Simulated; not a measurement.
Input (PBE/def2-TZVPD):

Input:
```yaml
crystal:
  periodic: [false, false, false]
  atoms:
    - {symbol: Se, position_ang: [-0.00497822, -0.00918719, 0.17570820]}
    - {symbol: Cl, position_ang: [1.57845378, 1.84451912, -0.03516462]}
    - {symbol: Cl, position_ang: [-1.56849733, -1.82614473, -0.31625177]}
basis:
  gaussian:
    orbitals: def2-TZVPD
hamiltonian:
  xc: {name: PBE}
total_charge: -1
magnetization: {spin_polarized: true, initial_magnetization: 1}
output: {forces: true}
```

End of the output:

```
integrals: 0.08 GiB planned
983 factors; their error is unknown
mean field: 0.60 GiB planned
mean field evaluation 1: about -90377.9001 eV, gradient 1.6e1 eV
mean field evaluation 2: about -90376.3072 eV, gradient 2.4e1 eV
mean field evaluation 4: about -90378.6502 eV, gradient 6.5e-1 eV
mean field evaluation 8: about -90378.6519 eV, gradient 4.9e-2 eV
mean field evaluation 16: about -90378.6335 eV, gradient 2.3e-5 eV
mean field evaluation 32: about -90378.5107 eV, gradient 3.8e-6 eV
mean field -90378.63353039 eV, -3321.3535214038 hartree, gradient 2.3e-6 eV, S^2 0.752295; 4 other end points of the search recorded, 0 dependent functions left out
the calculation of the forces begins
reference -90378.63358121 eV, -3321.3535232715 hartree; 35, 34 occupied and 114, 115 virtual orbitals, 983 factors
Total energy: -90378.63358121 eV, -3321.3535232715 hartree
Atom 0 at    -0.004978    -0.009187     0.175708 Å, force     0.001545     0.002852    -0.054540 eV/Å
Atom 1 at     1.578454     1.844519    -0.035165 Å, force    -0.081999    -0.096170     0.020015 eV/Å
Atom 2 at    -1.568497    -1.826145    -0.316252 Å, force     0.080454     0.093318     0.034525 eV/Å
Dipole moment:    -0.003001    -0.005539     0.105935 e Å
```
